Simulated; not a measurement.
Consider the atomization: `FC1OCC1=[Se]` → 3 C• + F• + 3 H• + O• + Se•.

Isolated molecules relaxed with PBE0-D4/def2-TZVP; ΔE leaves out vibrations. CBS: MP2 limit from def2 TZ/QZ plus the TZ coupled-cluster correction, frozen cores. This one scheme is used for every species, atoms too. Functionals use def2-TZVPP. No spin–orbit coupling; open shells (•) take unrestricted orbitals. Spin–orbit coupling would lower the free atoms: a little for C, F, O; clearly for Se. For Se outer-core shells are correlated without core-valence functions, so the limit isn't a true one: a few kJ/mol of doubt a bond, and 10 to 20 or more in all where bonds break to atoms. Scalar relativity is left out up to krypton.

```tsv
level	ΔE (eV)
BLYP-D4	37.50
MP2/def2-TZVPP	37.48
```

What does CCSD(T)/CBS give? (An estimate is asked.)

The program gave: +37.24 eV. The listed levels differ from it by 0.26, 0.24 eV.

Largest T1 diagnostic among the species: 0.015.

From r2SCAN to r2SCAN0 (25 % exact exchange), in def2-TZVPP and without D4, ΔE moves by −1.12 eV: exact exchange takes away binding that semilocal exchange gives to molecules. At CCSD(T), def2-SVP lies −2.03 eV from the extrapolated value and def2-TZVPP −1.13 eV: correlation converges slowly with the basis, and small sets miss more of it in the bonded molecule than in its fragments. Leaving LDA and LC-ωPBE aside and taking each functional with its dispersion term where it has one, the values, not all of them listed here, spread over 3.95 eV, from BHLYP-D4 to PBE-D4. LDA lies +5.98 eV from PBE without D4, its usual overbinding.

For atomizations the MP2-based limit and the directly extrapolated one differ by several kJ/mol either way, and by 10 to 25 for some Ge, Se and Sn compounds, so smaller differences from it don't rank the levels.

Wall times of runs on species here (9 atoms): BLYP-D4/def2-TZVPP single point, 2.3 s; LC-wPBE/def2-TZVPP single point, 3.1 s; PBE0-D4/def2-TZVPP single point, 3.2 s; CCSD(T)/def2-SVP single point, 12 s; PBE0-D4/def2-TZVP relaxation, 25 s; CCSD(T)/def2-TZVPP single point, 4.3 min. They ran on 4 threads of Arm Neoverse V2 (where recorded). Some hosts were shared, and the program was a development build.
